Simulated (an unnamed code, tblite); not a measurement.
Removing an electron: V(NH2)2(NMe2)2 (C₄H₁₆N₄V). The state is a doublet with charge 0. Geometry: PBE-D4/def2-SVP. The unnamed code, gas phase; energy differences of separate SCF runs; the oxidised species is a singlet (the triplet lies 0.31 eV higher at PBE0-D4/def2-TZVP).

```tsv
atom	x (Å)	y (Å)	z (Å)
V1	-0.296	0.700	-0.112
N2	0.213	1.925	-1.418
H3	1.079	1.835	-1.967
H4	-0.465	2.477	-1.958
N5	-1.666	1.505	0.858
H6	-2.285	0.981	1.490
H7	-1.638	2.487	1.161
N8	1.221	0.299	0.894
C9	2.257	1.280	1.144
C10	1.278	-0.842	1.784
H11	2.227	1.675	2.191
H12	2.145	2.138	0.452
H13	3.276	0.843	0.998
H14	0.446	-1.542	1.569
H15	2.238	-1.406	1.671
H16	1.206	-0.544	2.860
N17	-0.967	-0.901	-0.790
C18	-0.111	-1.954	-1.296
C19	-2.346	-1.023	-1.217
H20	-0.439	-2.960	-0.934
H21	0.934	-1.795	-0.964
H22	-0.112	-2.000	-2.414
H23	-2.944	-0.179	-0.819
H24	-2.449	-1.024	-2.331
H25	-2.803	-1.976	-0.853
```

The xTB rows come from tblite. Correlated methods freeze 13 core orbitals; core or outer-core shells of V are correlated, in sets that lack core-valence functions. No other spin state of charge 0 was run.

Q: Estimate orbital energies and vertical ionisation energies at: GFN1-xTB; GFN2-xTB; PBE-D4/def2-TZVP; PBE0-D4/def2-TZVP; B2PLYP/def2-TZVP.

A: 
```tsv
level	−HOMO (eV)	vertical IE (eV)	−LUMO (eV)	HOMO–LUMO gap (eV)	remarks
GFN1-xTB	–	11.81	–	–	–
GFN2-xTB	–	10.71	–	–	–
PBE-D4/def2-TZVP	3.57	6.48	1.73	1.84	restricted singlet, untested (+1 singlet)
PBE0-D4/def2-TZVP	5.91	7.19	0.94	4.97	restricted singlet, untested (+1 singlet)
B2PLYP/def2-TZVP	–	6.26	–	–	restricted singlet, untested (+1 singlet)
```

Relaxing the oxidised species (PBE-D4/def2-SVP) changes its energy by -0.95 eV at PBE-D4/def2-TZVP, so the adiabatic ionisation energy to this nearest minimum is 5.53 eV. At PBE0-D4/def2-TZVP it is 6.22 eV.    HOMO and LUMO are the levels of the spin that leaves or enters (xTB has no such levels and no spin-polarisation term). Other spin states of the ions may lie lower, which would lower the ionisation energy or raise the affinity. Raw xTB energy differences between charge states are shifted by several eV; the methods need an empirical correction for them.

Timing (inputs of 25 atoms): wall time on Intel Xeon at 2.7 GHz. For example: PBE-D4/def2-TZVP single point in the unnamed code (3 runs), 4.8 to 13 s each on 6 threads; PBE0-D4/def2-TZVP single point in the unnamed code (2 runs), 11 to 30 s each on 6 threads. The hosts were shared with other jobs. The unnamed code was a development build.
